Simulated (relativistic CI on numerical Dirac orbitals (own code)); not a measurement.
Calculated at this level of theory: Dirac-Coulomb-Breit CI, orbitals from a KLI potential per configuration, model QED (radiative potential, 1s self-energy scaled to tabulated hydrogen-like ionisation energies), unscaled Slater integrals (own radial code, finite nucleus).

CI space (outside the closed core [Ar] 3d10): 4s²4p⁶4d¹⁰4f, 4s²4p⁶4d⁹4f², 4s²4p⁵4d¹⁰4f², 4s²4p⁶4d¹⁰5s, 4s²4p⁶4d¹⁰5p, 4s4p⁶4d¹⁰4f², 4s²4p⁶4d⁹4f5s, 4s²4p⁶4d¹⁰5d, 4s²4p⁶4d⁹4f5p, 4s²4p⁶4d¹⁰5f, 4s²4p⁶4d¹⁰5g, 4s²4p⁵4d¹⁰4f5s, 4s²4p⁶4d¹⁰6s, 4s²4p⁶4d⁹4f5f, 4s²4p⁶4d¹⁰6p, 4s²4p⁶4d¹⁰6d, 4s²4p⁶4d¹⁰6f, 4s4p⁶4d¹⁰5s², 4s²4p⁶4d¹⁰7s, 4s²4p⁶4d¹⁰7p, 4s4p⁶4d¹⁰4f5p, 4s4p⁶4d¹⁰5s5d, 4s²4p⁶4d¹⁰8s, 4p⁶4d¹⁰4f³, 4p⁶4d⁹4f⁴, 4p⁵4d¹⁰4f⁴, 4p⁶4d⁹4f³5s. Double excitations out of closed p, d and f shells are left out; levels of such configurations are missing from the list, as are those of other unlisted configurations, and high levels can miss mixing partners. These lack a partner that the ground configuration has and come out too high: 4s²4p⁶4d⁹4f5p, 4s²4p⁵4d¹⁰4f5s, 4s²4p⁶4d⁹4f5f.

At this charge energies of transitions that change n are usually good to better than 1 %, and those within a shell (Δn = 0) to a few per cent.

Outline of the computed level scheme of Sg LX. Lowest level of each configuration: 4s²4p⁶4d¹⁰4f ²F°5/2 at 0.000 eV; 4s²4p⁶4d⁹4f² ⁴F5/2 at 353.946 eV.

Some strong electric-dipole decays among the lowest 45 levels: 4s²4p⁶4d⁹4f² ⁴G5/2 → 4s²4p⁶4d¹⁰4f ²F°5/2 (1.2e+12 s⁻¹); 4s²4p⁶4d⁹4f² ²D5/2 → 4s²4p⁶4d¹⁰4f ²F°5/2 (2.0e+10 s⁻¹); 4s²4p⁶4d⁹4f² ⁴P3/2 → 4s²4p⁶4d¹⁰4f ²F°5/2 (1.7e+10 s⁻¹); 4s²4p⁶4d⁹4f² ⁴F5/2 → 4s²4p⁶4d¹⁰4f ²F°5/2 (1.5e+10 s⁻¹); 4s²4p⁶4d⁹4f² ⁴F9/2 → 4s²4p⁶4d¹⁰4f ²F°7/2 (1.1e+10 s⁻¹); 4s²4p⁶4d⁹4f² ⁴F3/2 → 4s²4p⁶4d¹⁰4f ²F°5/2 (6.9e+09 s⁻¹); 4s²4p⁶4d⁹4f² ²G7/2 → 4s²4p⁶4d¹⁰4f ²F°7/2 (5.7e+09 s⁻¹); 4s²4p⁶4d⁹4f² ⁴G7/2 → 4s²4p⁶4d¹⁰4f ²F°5/2 (5.3e+09 s⁻¹).

LS names give the leading component of a level, which can be under half, so a name can repeat, a term be missing and a line seem to break the LS rules.

The run behind this took 5.2 s (wall time) on one thread of Intel Xeon Platinum 8259CL (Skylake/Cascade Lake). The host was shared with other jobs.
